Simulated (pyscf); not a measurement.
## 1,1-elimination: `[SiH2][SiH]([Cl])[Cl]` [doublet] -> `[SiH2][Cl]` [doublet] + `[SiH][Cl]` [singlet]

Gas phase, doublet surface, charge 0. Bonds broken: Cl1–Si2, Si2–Si5. Bonds formed: Cl1–Si5. Single points on ωB97X-D3(BJ)/def2-SVP structures (PySCF, gas phase).

Transition state (Å):

```xyz
7

Cl     0.8275     1.0331    -0.4304
Si     0.6205    -1.2090     0.4029
Cl     2.6156    -1.6916     0.7403
H      0.3671    -1.8044    -0.9588
Si    -0.3619     1.0242     1.5368
H      0.4766     0.6307     2.7133
H     -1.7290     0.4139     1.4708
```

One imaginary mode, 358i cm⁻¹; descent along it reached the two sides named, in the forms told below.

| bond | change | reactant side (Å) | saddle | product side |
|---|---|---|---|---|
| Cl1–Si2 | breaks | 2.061 | 2.401 | 2.6 |
| Si2–Si5 | breaks | 2.307 | 2.7 | 3.1 |
| Cl1–Si5 | forms | 3.5 | 2.299 | 2.126 |

Electronic energies relative to the reactant's lowest minimum found (kJ/mol):

| level | barrier | reaction energy | reverse barrier |
|---|---|---|---|
| ωB97X-D3(BJ)/def2-TZVP | 210.6 | +240.0 | -29.4 |
| PBE/def2-TZVP | 171.2 | +206.5 | -35.4 |
| r²SCAN/def2-TZVP | 195.4 | +228.6 | -33.2 |
| B3LYP-D3(BJ)/def2-TZVP | 190.2 | +206.2 | -16.0 |
| PBE0-D3(BJ)/def2-TZVP | 194.7 | +229.0 | -34.4 |
| M06-2X/def2-TZVP | 194.4 | +203.1 | -8.8 |
| ωB97M-D3(BJ)/def2-TZVP | 193.5 | +199.7 | -6.1 |
| HF/def2-TZVP | 247.3 | +186.2 | 61.1 |

With ωB97M-D3(BJ)/def2-TZVP energies and thermal terms (ideal gas, 1 atm, RRHO with modes under 100 cm⁻¹ raised to 100, one conformer, R ln 2 for chiral ones without a mode under 150 cm⁻¹), in kJ/mol:

| T (K) | ΔH‡ | ΔG‡ | ΔH | ΔG |
|---|---|---|---|---|
| 298 | 186.3 | 187.7 | +191.3 | +144.2 |
| 600 | 184.9 | 189.5 | +187.3 | +97.9 |
| 900 | 183.1 | 192.2 | +182.8 | +54.1 |
| 1200 | 181.2 | 195.5 | +178.2 | +11.9 |

On the product side the descent ends in a bound adduct, 40.9 kJ/mol under the separated species and 11.5 kJ/mol under the saddle at ωB97X-D3(BJ)/def2-TZVP. At ωB97X-D3(BJ)/def2-TZVP, PBE, r²SCAN, B3LYP-D3(BJ), PBE0-D3(BJ), M06-2X, ωB97M-D3(BJ) the saddle lies under the separated products, which points to a path from their complex (located at ωB97X-D3(BJ) alone), and parting the products costs more than the saddle. This saddle turned up in a search for another step; its sides and bond changes are read from the two ends of the descent. The same reactants have a lower exit, to Cl–SiH•–SiH₂–Cl (barrier +137.9 kJ/mol at ωB97M-D3(BJ)/def2-TZVP, against +193.5 kJ/mol here). This is the saddle that the search found; another between the same sides may lie lower.
